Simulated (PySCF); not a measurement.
**Trend along group 14: MAt molecules**

CCSD(T) with double-zeta basis sets in PySCF, for the lowest determinant that a PBE0 search found; no spin–orbit coupling. De refers to high-spin ground-configuration atoms.

```json
{"M": "C", "basis": "def2-SVP", "reference, frozen orbitals": "UHF, 5", "state (unpaired electrons)": "doublet (π ↑)", "Re (Å)": "2.181", "ωe (cm⁻¹)": "554", "De (eV)": "2.10"}
{"M": "Si", "basis": "cc-pV(D+d)Z/cc-pVDZ-PP", "reference, frozen orbitals": "UHF, 9", "state (unpaired electrons)": "doublet (π ↑)", "Re (Å)": "2.579", "ωe (cm⁻¹)": "324", "De (eV)": "2.53"}
{"M": "Ge", "basis": "cc-pVDZ-PP", "reference, frozen orbitals": "UHF, 8", "state (unpaired electrons)": "doublet (π ↑)", "Re (Å)": "2.656", "ωe (cm⁻¹)": "211", "De (eV)": "2.46"}
{"M": "Sn", "basis": "def2-SVP", "reference, frozen orbitals": "UHF, 8", "state (unpaired electrons)": "doublet (π ↑)", "Re (Å)": "2.852", "ωe (cm⁻¹)": "167", "De (eV)": "2.41"}
{"M": "Pb", "basis": "def2-SVP", "reference, frozen orbitals": "UHF, 8", "state (unpaired electrons)": "doublet (π ↑)", "Re (Å)": "2.940", "ωe (cm⁻¹)": "137", "De (eV)": "2.36"}
```

The shortest bond is that of AtC (2.181 Å), the longest that of AtPb (2.940 Å).

The rows differ in basis set, which adds steps of its own.

Down a group the atoms grow and get heavier, so bonds lengthen and wavenumbers fall; this series shows no clear exception.

Correlated steps freeze the inner cores (5 to 9 orbitals); shallow outer-core shells are correlated. Correlated levels converge slowly with the basis: in double zeta they bind strong bonds too weakly, by up to about 1 eV, and carry superposition errors of some tenths. Spin–orbit coupling is left out, which matters for elements this heavy, above all for dissociation energies. States were picked by a PBE0 search and need not be the measured ground states.
